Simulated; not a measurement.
`N[CH]([SiH3])[GeH3]` + `FC[TeH]` → `[GeH3][CH2][TeH]` + `NC(F)[SiH3]`  (redistribution)

Computed with an electronic-structure code on PBE0-D4/def2-TZVP structures; ΔE is electronic, products minus reactants. CCSD(T)/CBS is the MP2 limit (def2-TZVPP, def2-QZVPP) plus CCSD(T) − MP2 in def2-TZVPP, frozen cores. DFT in def2-TZVPP. B3LYP here is the variant with VWN-RPA as its local correlation; programs differ in this. def2 core potentials past Kr. For Ge, Te outer-core shells are correlated without core-valence functions, which leaves a few kJ/mol of doubt a bond. Scalar relativity is left out up to krypton. One conformer a species, not always the lowest.

Is it downhill or uphill in electronic energy at CCSD(T)/CBS, and by how much? (An estimate is asked.)

The calculation gave: Downhill: ΔE = -45.8 kJ/mol.

What do these levels give: B3LYP-D4, B2PLYP, PBE, PBE0, B3LYP, HF/def2-TZVPP, MP2/def2-TZVPP, SCS-MP2/def2-TZVPP, CCSD/def2-TZVPP, CCSD(T)/def2-TZVPP, HF/CBS(def2), CCSD/CBS(def2)? (Best estimate.)

The program gave: B3LYP-D4 -45.2, B2PLYP -48.9, PBE -45.2, PBE0 -46.3, B3LYP -48.2, HF/def2-TZVPP -53.0, MP2/def2-TZVPP -48.3, SCS-MP2/def2-TZVPP -48.1, CCSD/def2-TZVPP -46.9, CCSD(T)/def2-TZVPP -46.4, HF/CBS(def2) -52.7, CCSD/CBS(def2) -46.3 kJ/mol.

Largest T1 diagnostic among the species: 0.012.

The D4 term adds +3.0 kJ/mol with B3LYP and +1.7 kJ/mol with PBE0; it sums over pairs of atoms, weighted by their polarisabilities, and B3LYP, whose exchange is more repulsive, gets the larger term. In def2-TZVPP, CCSD(T) changes the Hartree–Fock value by +6.5 kJ/mol (the triples alone add +0.5 kJ/mol) and MP2 changes it by +4.7 kJ/mol.

Wall times of runs on species here (6 to 13 atoms): PBE0-D4/def2-TZVPP single point (4 runs), 1.4 to 4.2 s each; MP2/def2-QZVPP single point (4 runs), 7.5 to 32 s each; PBE0-D4/def2-TZVP relaxation (4 runs), 10 to 31 s each; CCSD(T)/def2-TZVPP single point (4 runs), 25 s to 2.9 min each. They ran on 2 to 4 threads of various Arm Neoverse and Intel Xeon processors. The hosts were shared with other jobs. The program was a development build.
